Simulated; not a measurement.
The numbers below are computed, except where a source is named.
Species: the meitnerium ion Mt10+. Configuration: [Hg] 5f14 6p(1/2: 1, 3/2: 4) (not the ground configuration).

Code: a radial shooting solver on a logarithmic mesh with Libxc functionals. Model: Dirac Kohn-Sham, BLYP, spin-unpolarised, spherical densities, finite nucleus; Fermi nuclear charge, rms radius 6.02 fm (estimated from 0.836 A^(1/3) + 0.57 fm).

Energy parts (eV):
| part | energy |
|---|---|
| total | -1195287.38 |
| kinetic | 1656280.57 |
| electron-nucleus | -3249045.48 |
| Hartree | 415473.84 |
| exchange-correlation | -17996.32 |

Orbitals (lengths in bohr, moments of r in powers of bohr; r(max) is where P^2 peaks; r(90%) holds 90 % of the orbital's charge):
| orbital | occ. | eigenvalue (eV) | r(90%) | <r^2> | <r> | r(max) |
|---|---|---|---|---|---|---|
| 1s1/2 | 2 | -177947.0 | 0.0196 | 0.0001552 | 0.01034 | 0.005677 |
| 2s1/2 | 2 | -35791.31 | 0.0684 | 0.002214 | 0.04245 | 0.03651 |
| 2p1/2 | 2 | -34839.25 | 0.0579 | 0.001442 | 0.03319 | 0.02424 |
| 2p3/2 | 4 | -25541.01 | 0.0751 | 0.002591 | 0.04605 | 0.03572 |
| 3s1/2 | 2 | -9617.805 | 0.167 | 0.01456 | 0.1121 | 0.1047 |
| 3p1/2 | 2 | -9153.819 | 0.159 | 0.01276 | 0.1038 | 0.09544 |
| 3p3/2 | 4 | -6920.136 | 0.190 | 0.01873 | 0.1267 | 0.1178 |
| 3d3/2 | 4 | -6189.599 | 0.168 | 0.01375 | 0.1082 | 0.08921 |
| 3d5/2 | 6 | -5794.630 | 0.177 | 0.01527 | 0.1145 | 0.09475 |
| 4s1/2 | 2 | -2804.433 | 0.345 | 0.06564 | 0.2407 | 0.2318 |
| 4p1/2 | 2 | -2579.233 | 0.343 | 0.06385 | 0.2363 | 0.2262 |
| 4p3/2 | 4 | -1950.048 | 0.402 | 0.08820 | 0.2785 | 0.2672 |
| 4d3/2 | 4 | -1597.840 | 0.399 | 0.08417 | 0.2703 | 0.2533 |
| 4d5/2 | 6 | -1493.238 | 0.415 | 0.09120 | 0.2817 | 0.2640 |
| 4f5/2 | 6 | -1030.055 | 0.399 | 0.07899 | 0.2614 | 0.2168 |
| 4f7/2 | 8 | -999.6406 | 0.406 | 0.08210 | 0.2668 | 0.2213 |
| 5s1/2 | 2 | -812.4004 | 0.674 | 0.2569 | 0.4790 | 0.4638 |
| 5p1/2 | 2 | -713.3958 | 0.692 | 0.2678 | 0.4880 | 0.4690 |
| 5p3/2 | 4 | -537.1705 | 0.811 | 0.3676 | 0.5723 | 0.5472 |
| 5d3/2 | 4 | -392.4573 | 0.879 | 0.4204 | 0.6091 | 0.5684 |
| 5d5/2 | 6 | -367.0303 | 0.916 | 0.4564 | 0.6349 | 0.5910 |
| 5f5/2 | 6 | -198.2049 | 1.13 | 0.6489 | 0.7482 | 0.6461 |
| 5f7/2 | 8 | -193.0790 | 1.15 | 0.6772 | 0.7645 | 0.6589 |
| 6s1/2 | 2 | -254.6382 | 1.37 | 1.061 | 0.9773 | 0.9265 |
| 6p1/2 | 1 | -219.3193 | 1.46 | 1.199 | 1.038 | 0.9739 |
| 6p3/2 | 4 | -180.6561 | 1.71 | 1.649 | 1.219 | 1.147 |

The highest occupied level is 6p3/2 at -180.66 eV. The density falls to 0.001 e/bohr^3 at r = 2.47 bohr. The electron density at the nucleus is 2.675e+07 e/bohr^3.

The calculation behind this took 0.21 s of wall time on one thread (processor not recorded).
